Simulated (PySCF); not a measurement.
Compound: ZnNp2, C10H22Zn (singlet state).
SMILES: `CC(C)(C)[CH2][Zn][CH2]C(C)(C)C`

Method: TDDFT B3LYP/def2-SVPD, vertical, gas phase, core orbitals frozen in the response (PySCF 2.14.0, density-fitted response routines). Isolated species at its PBE0-D3(BJ)/def2-SVP geometry, gas phase.

Computed states:

| state | E (eV) | f |
| --- | --- | --- |
| S1 | 5.10 | 0.0000 |
| S2 | 5.28 | 0.0000 |
| S3 | 5.67 | 0.243 |
| S4 | 6.27 | 0.0000 |
| S5 | 7.03 | 0.0003 |
| S6 | 7.04 | 0.062 |
| S7 | 7.13 | 0.040 |
| S8 | 7.19 | 0.0002 |
| S9 | 7.24 | 0.0001 |
| S10 | 7.27 | 0.019 |
| S11 | 7.28 | 0.018 |
| S12 | 7.29 | 0.131 |
| S13 | 7.53 | 0.055 |
| S14 | 7.53 | 0.031 |

Broadening: Gaussians 0.25 eV wide at half height, area fixed by f = 4.319×10⁻⁹ ∫ε dν̃. The width is an assumption, not a result. The curve ends short of the highest state used, and states not computed would add to its high-energy end.

(1) Give the broadened spectrum and its maxima.

(2) On this curve, what absorbance would a 10⁻⁵ mol/L sample give at 222 nm over a 1 cm path?

(3) Coming from long wavelengths, where does ε first pass 100 L mol⁻¹ cm⁻¹?

## Answers

(1) 
```tsv
E (eV)	ε (L mol⁻¹ cm⁻¹)
4.73	0
4.80	0
4.88	0
4.95	1
5.03	3
5.11	3
5.18	3
5.26	19
5.34	235
5.41	1430
5.49	6628
5.56	15920
5.64	25451
5.72	23060
5.79	13276
5.87	4148
5.94	941
6.02	101
6.10	6
6.17	0
6.25	0
6.33	0
6.40	0
6.48	0
6.55	0
6.63	4
6.71	58
6.78	370
6.86	1831
6.93	4830
```

Maxima: 219 nm (5.67 eV), ε about 26000, made up of S3 (100%) (ε in L mol⁻¹ cm⁻¹; maxima over ε = 5, shares over 10%). At its high-energy end, 6.93 eV, the curve is still rising (ε about 4800, from S6 and S7).

(2) 222 nm is 5.585 eV, where ε is about 20000 L mol⁻¹ cm⁻¹, so A = ε c l ≈ 0.2 (Beer–Lambert, with the gas-phase spectrum and the assumed width).

(3) At about 233 nm (5.31 eV), 0.21 eV above S1.

Cost: the TDDFT B3LYP/def2-SVPD run behind this (33 atoms in its input) took 2.5 min on 2 threads of Intel Xeon 6975P-C, with a peak memory of 3.3 GiB. The host was shared with other jobs.
